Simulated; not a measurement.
The gradient vanishes at this geometry of C5H11Si.

```xyz
17

C      2.0647     1.9738    -0.2778
C      1.3219     0.9083    -0.1757
Si    -0.1229    -0.2008     0.0170
C     -1.6971     0.8057     0.2097
C     -0.2404    -1.2748    -1.5128
C      0.1494    -1.2507     1.5437
H      1.6481     2.9848    -0.2310
H      3.1470     1.9258    -0.4164
H     -2.5614     0.1446     0.3251
H     -1.8709     1.4378    -0.6645
H     -1.6474     1.4515     1.0897
H     -1.0946    -1.9540    -1.4407
H     -0.3689    -0.6655    -2.4107
H      0.6619    -1.8772    -1.6411
H      0.2488    -0.6274     2.4357
H     -0.6942    -1.9295     1.6986
H      1.0563    -1.8527     1.4510
```
Charge 0, spin multiplicity 2.

**Question.** A frequency calculation with PBE0/def2-TZVP, unrestricted follows. What does it show?

**Answer.** Minimum. Vibrational wavenumbers (cm⁻¹): 73, 80, 144, 156, 162, 175 (the lowest ones). At this point <S²> = 0.76.
